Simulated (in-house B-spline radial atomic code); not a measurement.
Sg⁸⁺: [Ar] (3d3/2)3 (3d5/2)6 4s2 4p6 4d10 4f14 5s2 5p6 5d10 5f13 6s2 6p6 (with a hole in an inner shell)

Level of theory: Dirac-Hartree-Fock, average of the jj configuration, Fermi nucleus of rms radius 5.96664 fm; calculated with a radial B-spline atomic code at the basis-set limit.

Effective charges: Z_r = [3n² - l(l+1)]/(2<r>) from the radius, Z_e = n√(-2ε) from the energy, and Slater's rules. Values are occupation-weighted means over j. An effective charge above Z reflects the relativistic contraction of the inner shells.

```json
{"shell": "1s", "electrons": "2", "ε (eV)": "-166370", "<r> (bohr)": "0.01088", "Z_r": "137.90", "Z_e": "110.58", "Slater": "105.70"}
{"shell": "2s", "electrons": "2", "ε (eV)": "-33355", "<r> (bohr)": "0.04467", "Z_r": "134.31", "Z_e": "99.03", "Slater": "101.85"}
{"shell": "2p", "electrons": "6", "ε (eV)": "-27018", "<r> (bohr)": "0.04346", "Z_r": "115.04", "Z_e": "89.12", "Slater": "101.85"}
{"shell": "3s", "electrons": "2", "ε (eV)": "-9036.4", "<r> (bohr)": "0.1172", "Z_r": "115.18", "Z_e": "77.31", "Slater": "94.75"}
{"shell": "3p", "electrons": "6", "ε (eV)": "-7277.2", "<r> (bohr)": "0.1235", "Z_r": "101.21", "Z_e": "69.38", "Slater": "94.75"}
{"shell": "3d", "electrons": "9", "ε (eV)": "-5693.9", "<r> (bohr)": "0.1161", "Z_r": "90.48", "Z_e": "61.37", "Slater": "85.20"}
{"shell": "4s", "electrons": "2", "ε (eV)": "-2648.1", "<r> (bohr)": "0.2512", "Z_r": "95.52", "Z_e": "55.80", "Slater": "79.10"}
{"shell": "4p", "electrons": "6", "ε (eV)": "-2057.9", "<r> (bohr)": "0.2735", "Z_r": "84.08", "Z_e": "49.19", "Slater": "79.10"}
{"shell": "4d", "electrons": "10", "ε (eV)": "-1469.6", "<r> (bohr)": "0.2849", "Z_r": "73.70", "Z_e": "41.57", "Slater": "67.85"}
{"shell": "4f", "electrons": "14", "ε (eV)": "-957.32", "<r> (bohr)": "0.272", "Z_r": "66.18", "Z_e": "33.55", "Slater": "56.45"}
{"shell": "5s", "electrons": "2", "ε (eV)": "-753.32", "<r> (bohr)": "0.5049", "Z_r": "74.27", "Z_e": "37.20", "Slater": "49.35"}
{"shell": "5p", "electrons": "6", "ε (eV)": "-554.38", "<r> (bohr)": "0.5685", "Z_r": "64.21", "Z_e": "31.92", "Slater": "49.35"}
{"shell": "5d", "electrons": "10", "ε (eV)": "-343.65", "<r> (bohr)": "0.6517", "Z_r": "52.94", "Z_e": "25.13", "Slater": "35.85"}
{"shell": "6s", "electrons": "2", "ε (eV)": "-216.82", "<r> (bohr)": "1.048", "Z_r": "51.53", "Z_e": "23.95", "Slater": "18.20"}
{"shell": "5f", "electrons": "13", "ε (eV)": "-159.14", "<r> (bohr)": "0.797", "Z_r": "39.52", "Z_e": "17.10", "Slater": "24.80"}
{"shell": "6p", "electrons": "6", "ε (eV)": "-157.62", "<r> (bohr)": "1.236", "Z_r": "42.87", "Z_e": "20.42", "Slater": "18.20"}
```

The least bound orbital is 6p3/2 at -146.7 eV, and it is also the most diffuse (<r> = 1.298 bohr). The part-filled 3d shell lies below the filled 6p shell in orbital energy.

For the 1s electron the small component carries 17.9 % of the norm, the zero-frequency Breit interaction raises the level by 853.2 eV, self-energy by 643.8 eV, and vacuum polarisation lowers it by 203 eV.

The calculation behind this took 1.6 s on one thread (processor not recorded).
